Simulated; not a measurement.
The gradient vanishes at this geometry of YH3 (point group D3h).

```xyz
4

Y      0.0000     0.0000     0.0000
H     -0.9933     0.0000     1.7205
H     -0.9933     0.0000    -1.7205
H      1.9867     0.0000     0.0000
```
Charge 0, spin multiplicity 1.

### Question
A frequency calculation with PBE/def2-TZVP with def2 ECPs, restricted follows. What does it show?

### Answer
First-order saddle, 224i cm⁻¹. Modes (cm⁻¹): 224i, 587, 587, 1414, 1414, 1482. The lowest imaginary mode moves mainly H2, H3, H4. Stepping along it and relaxing lowers the energy by 3.64 kJ/mol: the bonds are kept, in a shape that is pyramidal, angles summing to 339° (that point against this one: another conformation or arrangement), and the point group is then C3v (minimum).
